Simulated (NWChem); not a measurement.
Molecule: C2H5AlClN; SMILES of its parts C(#N)C.[Cl][AlH2]

```xyz
10

Al     1.0618     1.0668    -0.1353
H      1.7374     1.0649    -1.5774
H      1.9492     1.0437     1.1867
Cl    -0.7901     2.1475     0.0143
C     -0.6225    -3.2465    -0.0870
C     -0.0907    -1.9028    -0.0922
N      0.3303    -0.8314    -0.0988
H     -1.7207    -3.2073    -0.0466
H     -0.2471    -3.7919     0.7906
H     -0.3124    -3.7719    -1.0017
```
Atoms are numbered in this order, from 1.

Program: NWChem. Structure relaxed at the PBE0/def2-SVP level. GIAO values for the isolated, static molecule; σ is the absolute isotropic shielding, δ = σ(reference) − σ with the isolated reference molecule computed at the same levels (13C: tetramethylsilane, 1H: tetramethylsilane, 15N: ammonia).

For level KT2/pcSseg-1:

- σ Al1 (ppm) = 439.0
- δ H2 (ppm) = 4.31
- δ H3 (ppm) = 4.29
- δ C5 (ppm) = 1.9
- δ N7 (ppm) = 226.5

Problem. What are these values for level LDA (Slater exchange, VWN5)/pcSseg-1?

Solution. The σ Al1 (ppm) is 403.2 and the δ H2 (ppm) is 4.59. The δ H3 (ppm) is 4.57 and the δ C5 (ppm) comes out as -1.1. The δ N7 (ppm) comes out as 254.3.
